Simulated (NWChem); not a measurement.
System: GaH3OF2; SMILES of its parts O.[F][GaH][F]

Output (shortened):

```
             Northwest Computational Chemistry Package (NWChem) 7.3.0
             --------------------------------------------------------

                             Geometry "geometry" -> ""
                             -------------------------

 Output coordinates in angstroms (scale by  1.889725989 to convert to a.u.)

  No.       Tag          Charge          X              Y              Z
 ---- ---------------- ---------- -------------- -------------- --------------
    1 Ga                  31.0000    -0.29010300     0.00040400    -0.33698900
    2 H                    1.0000    -0.77696200     0.00120400    -1.81075800
    3 F                    9.0000    -0.30916600    -1.46069300     0.67877900
    4 F                    9.0000    -0.30435400     1.46156300     0.67877000
    5 O                    8.0000     1.82157800    -0.00310400    -0.09761300
    6 H                    1.0000     1.86123000    -0.78243200     0.49273600
    7 H                    1.0000     1.86384500     0.77603100     0.49273500

 Effective nuclear repulsion energy (a.u.)     315.7836347972

  xc_inp: hfexch multiplicative factor not found.
                              NWChem Property Module
                              ----------------------

  itol2e modified to match energy
  convergence criterion.

                                 NWChem DFT Module
                                 -----------------

 Summary of "ao basis" -> "ao basis" (spherical)
 ------------------------------------------------------------------------------
       Tag                 Description            Shells   Functions and Types
 ---------------- ------------------------------  ------  ---------------------
 Ga                        def2-tzvp                16       48   6s5p4d1f
 H                         def2-tzvp                 4        6   3s1p
 F                         def2-tzvp                11       31   5s3p2d1f
 O                         def2-tzvp                11       31   5s3p2d1f

  itol2e modified to match energy
  convergence criterion.

            General Information
            -------------------
          SCF calculation type: DFT
          Wavefunction type:  closed shell.
          No. of atoms     :     7
          No. of electrons :    60
           Alpha electrons :    30
            Beta electrons :    30
          Charge           :     0
          Spin multiplicity:     1
          Use of symmetry is: off; symmetry adaption is: off
          Maximum number of iterations: 150
          AO basis - number of functions:   159
                     number of shells:    61
          Convergence on energy requested:  1.00D-07
          Convergence on density requested:  1.00D-05
          Convergence on gradient requested:  5.00D-04

              XC Information
              --------------
                     Hartree-Fock (Exact) Exchange  1.000

      Superposition of Atomic Density Guess
      -------------------------------------

 Sum of atomic energies:       -2198.34457588

      Non-variational initial energy
      ------------------------------

 Total energy =   -2198.738170
 1-e energy   =   -3697.660808
 2-e energy   =    1183.139003
 HOMO         =      -0.448311
 LUMO         =       0.000007

   convergence    iter        energy       DeltaE   RMS-Dens  Diis-err
 ---------------- ----- ----------------- --------- --------- ---------
 d= 0,ls=0.0,diis     1  -2198.8578046608 -2.51D+03  3.76D-03  1.12D+00
 d= 0,ls=0.0,diis     2  -2198.9347882411 -7.70D-02  1.29D-03  5.69D-01
 d= 0,ls=0.0,diis     3  -2198.9719879157 -3.72D-02  3.44D-04  4.56D-03
 d= 0,ls=0.0,diis     4  -2198.9727954291 -8.08D-04  1.10D-04  8.58D-04
 d= 0,ls=0.0,diis     5  -2198.9728768116 -8.14D-05  3.76D-05  8.71D-05
  Resetting Diis
 d= 0,ls=0.0,diis     6  -2198.9728867232 -9.91D-06  1.27D-05  3.57D-06
 d= 0,ls=0.0,diis     7  -2198.9728877299 -1.01D-06  2.59D-06  4.61D-07
 d= 0,ls=0.0,diis     8  -2198.9728878018 -7.19D-08  1.02D-06  1.47D-07

[...]

          -----------------------
          Electric field gradient
          -----------------------

 1 a.u. = 0.324123 10**(16) esu/cm**3  ( or statvolts/cm**2 ) = 0.97174 10**(22) v/m**2

 ------------------------------------------------------------
   Atom      X         Y         Z
 ------------------------------------------------------------
    1 Ga  -0.54822   0.00076  -0.63682
 ------------------------------------------------------------

 Electric field gradient in molecular frame (a.u.)
         XX             YY             ZZ             XY             XZ             YZ
 ------------------------------------------------------------------------------------------
       -1.992782       0.255778       1.737004       0.003702       1.065397      -0.001748

 Principal components (a.u.) and orientation
 of principal axis w.r.t. absolute frame                      Asymmetry parameter eta
 --------------------------------------------------------------------------------------
       -2.275661       2.019877       0.255784                       0.775200

        0.966512       0.256618       0.001645
       -0.001591      -0.000419       0.999999
       -0.256618       0.966513      -0.000003

 ------------------------------------------------------------
   Atom      X         Y         Z
 ------------------------------------------------------------
    2 H   -1.46825   0.00228  -3.42184
 ------------------------------------------------------------

 Electric field gradient in molecular frame (a.u.)
         XX             YY             ZZ             XY             XZ             YZ
 ------------------------------------------------------------------------------------------
        0.043404       0.064967      -0.108370       0.000035      -0.056523       0.000093

 Principal components (a.u.) and orientation
 of principal axis w.r.t. absolute frame                      Asymmetry parameter eta
 --------------------------------------------------------------------------------------
       -0.127107       0.064967       0.062141                       0.022233

        0.314655       0.001646       0.949205
       -0.000517       0.999999      -0.001563
        0.949206      -0.000001      -0.314656

 ------------------------------------------------------------
   Atom      X         Y         Z
 ------------------------------------------------------------
    3 F   -0.58424  -2.76031   1.28271
 ------------------------------------------------------------

 Electric field gradient in molecular frame (a.u.)
         XX             YY             ZZ             XY             XZ             YZ
 ------------------------------------------------------------------------------------------
        0.431215      -0.483426       0.052211       0.104186      -0.026010       0.750144

 Principal components (a.u.) and orientation
 of principal axis w.r.t. absolute frame                      Asymmetry parameter eta
 --------------------------------------------------------------------------------------
       -1.019046       0.590715       0.428331                       0.159349

       -0.068933       0.245183       0.967023
        0.816402       0.570959      -0.086567
       -0.573356       0.783512      -0.239525

 ------------------------------------------------------------
   Atom      X         Y         Z
 ------------------------------------------------------------
    4 F   -0.57515   2.76195   1.28269
 ------------------------------------------------------------

 Electric field gradient in molecular frame (a.u.)
         XX             YY             ZZ             XY             XZ             YZ
 ------------------------------------------------------------------------------------------
        0.430528      -0.482750       0.052222      -0.107180      -0.028469      -0.750059

 Principal components (a.u.) and orientation
 of principal axis w.r.t. absolute frame                      Asymmetry parameter eta
 --------------------------------------------------------------------------------------
       -1.019058       0.590721       0.428338                       0.159346

        0.071607       0.243297       0.967305
        0.816175      -0.571755       0.083389
        0.573350       0.783519      -0.239515

 ------------------------------------------------------------
   Atom      X         Y         Z
 ------------------------------------------------------------
    5 O    3.44228  -0.00587  -0.18446
 ------------------------------------------------------------

 Electric field gradient in molecular frame (a.u.)
         XX             YY             ZZ             XY             XZ             YZ
 ------------------------------------------------------------------------------------------
        1.334644      -1.377890       0.043246      -0.004538      -0.441089       0.000775

 Principal components (a.u.) and orientation
 of principal axis w.r.t. absolute frame                      Asymmetry parameter eta
 --------------------------------------------------------------------------------------
        1.470928      -1.377897      -0.093031                       0.873507

        0.955438       0.001668       0.295188
       -0.001602       0.999999      -0.000466
       -0.295188      -0.000028       0.955439

 ------------------------------------------------------------
   Atom      X         Y         Z
 ------------------------------------------------------------
    6 H    3.51721  -1.47858   0.93114
 ------------------------------------------------------------

 Electric field gradient in molecular frame (a.u.)
         XX             YY             ZZ             XY             XZ             YZ
 ------------------------------------------------------------------------------------------
        0.223465      -0.199778      -0.023687       0.025129      -0.029925       0.284242

[...]
```

Level: Hartree-Fock/def2-TZVP. Coordinates come from a B3LYP/6-31G* (spherical d) optimisation. NWChem prints the field gradient with the sign opposite to the second derivative of the potential.

Q: Write an input that gives this output.

A: One answer among several that fit: the input that was run:
```
start job
memory heap 200 mb stack 900 mb global 1100 mb
geometry units angstroms noautosym nocenter noautoz
  Ga    -0.290103     0.000404    -0.336989
  H     -0.776962     0.001204    -1.810758
  F     -0.309166    -1.460693     0.678779
  F     -0.304354     1.461563     0.678770
  O      1.821578    -0.003104    -0.097613
  H      1.861230    -0.782432     0.492736
  H      1.863845     0.776031     0.492735
end
basis spherical
  Ga library def2-tzvp
  H library def2-tzvp
  F library def2-tzvp
  O library def2-tzvp
end
dft
  xc hfexch
  iterations 150
end
property
  efieldgrad
end
task dft property
```
